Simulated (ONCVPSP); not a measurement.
**Pseudopotential generation for bismuth: ONCV, PBE, fully relativistic.**

| Property | Result |
| --- | --- |
| Element | bismuth (Bi) |
| Generator | ONCVPSP 4.0.1 |
| Type | optimised norm-conserving Vanderbilt (ONCV) |
| Functional | PBE |
| Relativity | fully relativistic |
| Frozen core | [Xe] 4f14 5d10 |
| Valence charge | 5 |
| Reference configuration | 6s1.5 6p3.5 |
| Partial waves | 6s: rc 1.45 bohr, ncon 4, nbas 7, qcut 4.9 1/bohr, 2 projectors, debl 2.7 Ha; 6p: rc 2.50 bohr, ncon 4, nbas 7, qcut 3.7 1/bohr, 2 projectors, debl 2.3 Ha |
| Local potential | polynomial inside 1.40 bohr (lpopt 2, dvloc0 6 Ha) |
| Core correction | polynomial model core, fcfact 0.6 |

Open shells are filled in proportion to 2j + 1.

All-electron outer shells of the reference configuration (PBE, scalar-relativistic, ld1.x):

| shell | level (eV) | outermost node (bohr) | outermost maximum (bohr) |
| --- | --- | --- | --- |
| 5p | -96.74 | 0.48 | 0.86 |
| 5d | -27.90 | 0.51 | 1.03 |
| 6s | -15.00 | 0.98 | 1.86 |
| 6p | -4.91 | 1.14 | 2.44 |

Problem. Does the generator finish with these settings?

Solution. No. ONCVPSP 4.0.1 stopped with "optimize: ERROR ps0norm > uunorm, code will stop": the continuity conditions at rc already need more norm inside rc than the all-electron wave has, so norm conservation cannot be met. It happened in the s channel.

Time and hardware: the ONCVPSP run behind this lasted 0.39 s of wall time on one thread (processor not recorded).
